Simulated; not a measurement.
Reactions of C₂H₄Cl₂OSi, SMILES `C=C[Si](O)(Cl)Cl`.

Gas-phase electronic energies from the program, PBE0-D4/def2-TZVP geometries. CCSD(T)/CBS adds triple-zeta CCSD(T) − MP2 to the extrapolated MP2 energy (def2 sets, frozen cores). This one scheme is used for every species. Functionals use def2-TZVPP. Each species was taken in one conformer, which may not be the lowest.

| reaction | CCSD(T)/CBS(def2) (kcal/mol) |
| --- | --- |
| `C=C[Si](O)(Cl)Cl` + CH₃OH → `C=C[Si](O)(Cl)OC` + HCl | -3.4 |
| `C=C[Si](O)(Cl)Cl` + H₂ → `C=C[SiH](Cl)Cl` + H₂O | 21.4 |
| `C=C[Si](O)(Cl)Cl` + NH₃ → `C=C[Si](N)(O)Cl` + HCl | ? |
| `C=C[Si](O)(Cl)Cl` + `O[SiH3]` → `O[Si](Cl)(Cl)O[SiH3]` + `C=C` | ? |
| `C=C[Si](O)(Cl)Cl` + `O[SiH3]` → `C=C[Si](O)(Cl)O[SiH3]` + HCl | -7.3 |
| `C=C[Si](O)(Cl)Cl` + NH₃ → `N[Si](O)(Cl)Cl` + `C=C` | -13.0 |
| `C=C[Si](O)(Cl)Cl` + HCl → `C=C[Si](Cl)(Cl)Cl` + H₂O | 2.5 |

**Question.** Fill in the missing values. (Best estimate.)

**Answer.** The program gave: `C=C[Si](O)(Cl)Cl` + NH₃ → `C=C[Si](N)(O)Cl` + HCl: +9.6 kcal/mol; `C=C[Si](O)(Cl)Cl` + `O[SiH3]` → `O[Si](Cl)(Cl)O[SiH3]` + `C=C`: -28.2 kcal/mol.

Largest T1 diagnostic: 0.011, for `C=C[Si](O)(Cl)O[SiH3]`.

Wall-clock times of runs on species here: PBE0-D4/def2-TZVP vibrational analysis (10 runs), 0.15 s to 2.8 min each. They ran on 2 to 4 threads of various AMD EPYC and Arm Neoverse processors (where recorded), plus one NVIDIA H100 GPU for one of the runs. Some shared hosts and GPUs; development build.
